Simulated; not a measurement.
C2H6GeS can be A, `S/C=[CH]\[GeH3]`, or B, `C[C](=S)[GeH3]`.

Calculated with an electronic-structure code (gas phase, PBE0-D4/def2-TZVP geometries, no zero-point term in ΔE). CCSD(T)/CBS is the MP2 limit (def2-TZVPP, def2-QZVPP) plus CCSD(T) − MP2 in def2-TZVPP, frozen cores. DFT in def2-TZVPP. B3LYP here is the variant with VWN-RPA as its local correlation; programs differ in this. For Ge outer-core shells are correlated without core-valence functions, which leaves a few kJ/mol of doubt a bond. Scalar relativity is left out up to krypton. One conformer a species, not always the lowest.

A:

Z-matrix (Å, degrees):
```
Ge
C 1 1.939
H 1 1.536 2 108.6
H 1 1.539 2 110.4 3 -120.1
H 1 1.539 2 110.7 3 119.9
C 2 1.332 1 125.5 3 171.9
H 2 1.086 1 117.7 3 -8.0
S 6 1.750 2 123.9 1 0.1
H 6 1.086 2 121.3 1 -179.9
H 8 1.340 6 96.7 2 179.4
```

B:

```xyz
10

C    -1.396   -0.453    0.022
C    -0.379    0.633    0.116
S    -0.757    2.183    0.364
Ge    1.510    0.091   -0.081
H    -1.306   -0.969   -0.941
H    -2.410   -0.067    0.135
H    -1.205   -1.211    0.791
H     2.410    1.319    0.064
H     1.694   -0.563   -1.464
H     1.839   -0.963    0.993
```

(1) Which is lower in electronic energy at CCSD(T)/CBS, and by how much? (Best estimate.)

(2) Give E(B) − E(A) in kJ/mol with B3LYP-D4, r2SCAN-D4, HF/def2-TZVPP, PBE-D4, B2PLYP, PBE0-D4, ωB97M-V. (Best estimate.)

Largest T1 diagnostic: 0.014.

Answers

(1) The calculation gave: B, by 8.9 kJ/mol.

(2) The calculation gave: B3LYP-D4 -6.2, r2SCAN-D4 -5.1, HF/def2-TZVPP -3.4, PBE-D4 -6.8, B2PLYP -9.4, PBE0-D4 -5.0, ωB97M-V -5.8. None reverses the order clearly.

In def2-TZVPP, CCSD(T) changes the Hartree–Fock value by −5.9 kJ/mol (the triples alone add −2.4 kJ/mol) and MP2 changes it by −7.8 kJ/mol.

Wall times of runs on species here (10 atoms): PBE-D4/def2-TZVPP single point (2 runs), 2 to 2.4 s each; B3LYP-D4/def2-TZVPP single point (2 runs), 3.6 to 4.6 s each; B97M-V/def2-TZVPP single point, 6 s; wB97M-V/def2-TZVPP single point (2 runs), 8.5 to 12 s each; PBE0-D4/def2-TZVP relaxation (2 runs), 29 to 56 s each; PBE0-D4/def2-TZVP vibrational analysis, 1.8 min. They ran on 4 threads of Arm Neoverse V2 or Intel Xeon at 2.8 GHz. The hosts were shared with other jobs. The program was a development build.
